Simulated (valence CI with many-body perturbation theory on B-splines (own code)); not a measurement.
The numbers below are computed, except where a source is named.
**Level structure of At64+**

Method: relativistic CI+MBPT: three valence electrons over a frozen Dirac-Fock core [Ar], radial functions for each j: 7 s, 7 p, 8 d, 6 f, 4 g, 1 h, with the one-electron correlation potential Σ1, the two-electron term Σ2, the three-electron term Σ3, Breit, model QED; selected CI, second order for the rest, scaled by the run's own slope (own B-spline code, finite nucleus).

No measured spectrum was set against this ion. As an estimate, large intervals hold to a few tenths of a per cent, small ones and those within an open d or f shell to about a per cent. The list stops below the first excitations out of the core. Only levels of the ground parity were solved; by the run's estimate the other parity begins above the list, which can be wrong where configurations are misplaced.

Levels 1 to 8 of 8, with energies above the lowest level, (3d3/2^3) J=3/2. "Leading %" is the weight of the configuration and term that name the level; weights of strongly mixed levels are sums over their largest components and can fall short, so below about 35 % the name and the second component can differ from the true leading terms, or belong to a minority configuration. In the jj column 3d3/2^4 stands for four electrons in 3d with j = 3/2.

| No. | Configuration | Term | J | E (cm⁻¹) | Leading % | Second component | Leading jj | g |
| --- | --- | --- | --- | --- | --- | --- | --- | --- |
| 1 | 3d3 | 2D | 3/2 | 0 | 42 | 40 % 3d3 4F | 3d3/2^3 (100 %) | 0.742 |
| 2 | 3d3 | 4F | 5/2 | 1066000 | 79 | 19 % 3d3 2D | 3d3/2^2 3d5/2 (100 %) | 1.052 |
| 3 | 3d3 | 4P | 3/2 | 1124100 | 38 | 34 % 3d3 4F | 3d3/2^2 3d5/2 (100 %) | 1.147 |
| 4 | 3d3 | 2H | 9/2 | 1154500 | 49 | 41 % 3d3 2G | 3d3/2^2 3d5/2 (100 %) | 1.018 |
| 5 | 3d3 | 2G | 7/2 | 1163000 | 51 | 27 % 3d3 4F | 3d3/2^2 3d5/2 (99 %) | 1.023 |
| 6 | 3d3 | 4P | 1/2 | 1176400 | 56 | 44 % 3d3 2P | 3d3/2^2 3d5/2 (100 %) | 1.769 |
| 7 | 3d3 | 2D | 5/2 | 1413900 | 50 | 25 % 3d3 4P | 3d3/2^2 3d5/2 (99 %) | 1.200 |
| 8 | 3d3 | 4F | 7/2 | 2211600 | 71 | 27 % 3d3 2G | 3d3/2 3d5/2^2 (100 %) | 1.126 |

The ionisation energy to 3d2 3F_2 of the next ion comes out as 7231.1 eV (NIST: 7230 ± 24 eV (theoretical)). All 8 levels together are meant to be complete up to 2256500 cm⁻¹.

The run behind this took 18 s of wall time on one thread of Arm Neoverse V1. The host was shared, so the time is rough.
